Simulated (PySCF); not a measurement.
# How methods differ on the ionisation energy of Cm(58+)

Cm(58+) [Kr] 4d2 [4d3/2^2, M_J = 2] → Cm(59+) [Kr] 4d1 [4d3/2^1, M_J = 3/2], as a difference of total energies. Computed with PySCF 2.14 in an even-tempered Gaussian basis (16 s from 9.9 bohr⁻², ratio 2.8; 14 p from 13 bohr⁻², ratio 2.8; 9 d from 13 bohr⁻², ratio 2.8; 3 f from 47 bohr⁻², ratio 3), with the two-component X2C-1e Hamiltonian. Correlated levels: [Ar] 3d10 frozen; the 90 highest virtual spinors dropped. "Screened" scales the spin-orbit matrix elements by Boettger's factors to mimic the two-electron term; Breit and QED terms are absent.

```json
{"method": "GHF (spin-free)", "ionisation energy (eV)": "3637.5"}
{"method": "GMP2 (spin-free)", "ionisation energy (eV)": "3637.2"}
{"method": "GHF (screened spin-orbit)", "ionisation energy (eV)": "3679.1"}
{"method": "GMP2 (screened spin-orbit)", "ionisation energy (eV)": "3679.1"}
```

Breit and QED terms and the two-electron picture change are absent.

The spin-free rows relax to the high-spin LS determinant and lack the spin-orbit shift.

The labels give the starting determinants; with spin-orbit coupling the two ends relaxed to ⟨J²⟩ = 6.00, ⟨L²⟩ = 10.23, ⟨S²⟩ = 1.73 and ⟨J²⟩ = 3.75, ⟨L²⟩ = 6.27, ⟨S²⟩ = 1.02.

For comparison: 3679 ± 6 eV (theoretical estimate listed by NIST; NIST Atomic Spectra Database, ionization energies).
